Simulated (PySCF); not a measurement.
Isomers of C4H11ClO2SSi, mass 185.994 u with the commonest isotopes. Computed with PBE0/pcSseg-1 in PySCF (dipole) on a GFN2-xTB geometry, gas phase. One conformer each, none proved a minimum here; rigid rotors.

Question: Order these by rotational constant C, smallest first.
A. `[CH3:1][Si:2]([CH3:3])([CH3:4])[CH2:5][S:6](=[O:7])(=[O:8])[Cl:9]` with Si2–C5–S6–O7 -82°
B. `[CH3:1][CH2:2][C@H:3]([SiH3:4])[CH2:5][S:6](=[O:7])(=[O:8])[Cl:9]` with C1–C2–C3–Si4 61°, C2–C3–C5–S6 -176°, C3–C5–S6–O7 56°
C. `[CH3:1][C@H:2]([C@@H:3]([CH3:4])[SiH3:5])[S:6](=[O:7])(=[O:8])[Cl:9]` with C1–C2–C3–C4 160°, C1–C2–S6–O7 48°

Answer: B (544.0 MHz), A (601.0 MHz), C (733.0 MHz).

Question: Order these by rotational constant B, smallest first.
A. `[CH3:1][C:2]([CH3:3])([CH2:4][SiH3:5])[S:6](=[O:7])(=[O:8])[Cl:9]` with C1–C2–C4–Si5 -162°, C1–C2–S6–O7 55°
B. `[CH3:1][CH2:2][C@H:3]([SiH3:4])[CH2:5][S:6](=[O:7])(=[O:8])[Cl:9]` with C1–C2–C3–Si4 61°, C2–C3–C5–S6 -176°, C3–C5–S6–O7 56°
C. `[CH3:1][C@H:2]([C@@H:3]([CH3:4])[SiH3:5])[S:6](=[O:7])(=[O:8])[Cl:9]` with C1–C2–C3–C4 160°, C1–C2–S6–O7 48°

Answer: B (626.4 MHz), C (743.7 MHz), A (838.0 MHz).

Question: Order these by out-of-plane moment Σ m c² = (Ia + Ib − Ic)/2, largest first.
A. `[CH3:1][C@H:2]([C@@H:3]([CH3:4])[SiH3:5])[S:6](=[O:7])(=[O:8])[Cl:9]` with C1–C2–C3–C4 160°, C1–C2–S6–O7 48°
B. `[CH3:1][C:2]([CH3:3])([CH2:4][SiH3:5])[S:6](=[O:7])(=[O:8])[Cl:9]` with C1–C2–C4–Si5 -162°, C1–C2–S6–O7 55°
C. `[CH3:1][CH2:2][C@H:3]([SiH3:4])[CH2:5][S:6](=[O:7])(=[O:8])[Cl:9]` with C1–C2–C3–Si4 61°, C2–C3–C5–S6 -176°, C3–C5–S6–O7 56°
D. `[CH3:1][Si:2]([CH3:3])([CH3:4])[CH2:5][S:6](=[O:7])(=[O:8])[Cl:9]` with Si2–C5–S6–O7 -82°

Answer: A (147.37 u·Å²), D (128.53 u·Å²), B (114.64 u·Å²), C (84.54 u·Å²).

```
                            SMILES  point group  Ia (u·Å²)  Ib (u·Å²)  Ic (u·Å²)      κ  μa (D)  μb (D)  μc (D)
       CC[C@H]([SiH3])CS(=O)(=O)Cl           C1     291.30     806.78     928.99  -0.86    2.68    3.19    0.15
C[C@H]([C@@H](C)[SiH3])S(=O)(=O)Cl           C1     304.65     679.51     689.43  -0.98    1.26    3.88    0.54
         CC(C)(C[SiH3])S(=O)(=O)Cl           C1     319.36     603.07     693.15  -0.74    0.59    4.28    0.60
           C[Si](C)(C)CS(=O)(=O)Cl           C1     275.25     822.70     840.89  -0.98    3.29    2.16    1.69
```

Run times: 4 timed runs behind this (PBE0/pcSseg-1 NMR shielding; inputs of 20 atoms) took 54 s to 2.5 min of wall time each, on one thread of Arm Neoverse V2 (where recorded). Some hosts were shared with other jobs, which can slow a run.
